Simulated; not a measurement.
All-electron atom: the astatine ion At2+ in [Hg] 6p3. Method: scalar-relativistic Kohn-Sham, r2SCAN, spin-polarised, spherical densities, finite nucleus; open shells are filled with parallel spins first (spin-orbit coupling, left out, can overturn this in heavy ions); meta-GGA in the generalised Kohn-Sham scheme; Fermi nuclear charge, rms radius 5.5391 fm; hard spherical wall at 2 bohr; computed with a radial shooting solver on a logarithmic mesh with Libxc functionals.

Radial electron density D(r) = 4 pi r^2 rho(r):

r (bohr)   D(r) (e/bohr)   spin D(r)
0.0005903          6.893  -0.0000329
0.0006709          8.322  -0.0000381
0.0007625          10.03  -0.0000434
0.0008667          12.05  -0.0000483
0.0009929          14.61  -0.0000523
0.001129           17.45  -0.0000534
0.001283           20.79  -0.0000496
0.001458           24.66  -0.0000375
0.001657           29.14  -0.0000115
0.001883           34.26   0.0000366
0.00214            40.07    0.000120
0.002432           46.58    0.000257
0.002787           54.24    0.000494
0.003167           62.09    0.000848
0.0036             70.44     0.00139
0.004091           79.12     0.00222
0.00465            87.87     0.00347
0.005285           96.34     0.00532
0.006007           104.2     0.00802
0.006827           110.8      0.0119
0.007822           116.2      0.0179
0.00889            119.2      0.0259
0.0101             120.1      0.0369
0.01148            118.8      0.0518
0.01305            115.7      0.0712
0.01483            111.7      0.0957
0.01686            108.0       0.126
0.01916            106.2       0.160
0.02195            107.7       0.199
0.02495            113.6       0.233
0.02836            123.6       0.259
0.03223            136.5       0.269
0.03663            149.7       0.254
0.04163            159.6       0.211
0.04732            163.3       0.143
0.05378            159.2      0.0649
0.06161            148.2     0.00246
0.07003            136.3   -0.000991
0.07959            128.6      0.0749
0.09046            129.6       0.225
0.1028             138.7       0.397
0.1169             149.9       0.502
0.1328             154.6       0.461
0.1509             146.4       0.270
0.1729             125.2      0.0357
0.1965             103.0     -0.0142
0.2234             90.06       0.227
0.2539             90.97       0.666
0.2886             100.3       0.979
0.328              106.5       0.874
0.3727             101.1       0.389
0.4236             84.30     -0.0254
0.4854             62.43       0.199
0.5516             46.37        1.12
0.627              37.60        2.10
0.7126             33.67        2.29
0.8099             30.64        1.38
0.9205             26.73       0.136
1.046              22.73     -0.0659
1.189              19.79        1.52
1.362              16.82        3.93
1.548              11.66        4.29
1.76               4.214        1.91

D(r) has 4 maxima, at r = 0.00994, 0.0473, 0.131, 0.333 bohr, and minima at 0.0195, 0.0835, 0.236 bohr, inside which lie 1.86, 10.90, 30.05 electrons.

The run behind this took 0.24 s of wall time on one thread (processor not recorded).
